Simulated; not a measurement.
`[NH2][Sc]([Cl])[O][SiH3]`. The species carries charge 0 and has multiplicity 1.

```xyz
10

N     2.250   -0.958    0.689
Sc    1.154   -0.154   -0.720
Cl    2.090    0.196   -2.816
O    -0.608    0.274   -0.230
Si   -2.151    0.669    0.126
H     3.216   -1.244    0.589
H     1.963   -1.162    1.638
H    -2.888    1.065   -1.105
H    -2.847   -0.492    0.744
H    -2.179    1.806    1.085
```

List the harmonic frequencies (cm⁻¹, unscaled) at PBE0-D4/def2-TZVP. (An estimate is asked.)

The program gave: 12i, 41, 53, 107, 127, 155, 353, 364, 414, 524, 543, 677, 728, 731, 954, 956, 979, 1042, 1540, 2211, 2212, 2216, 3542, 3633.

Wall time of a run on this molecule: PBE0-D4/def2-TZVP vibrational analysis, 3.2 min. It ran on 4 threads of Arm Neoverse V1. Shared host; development build.
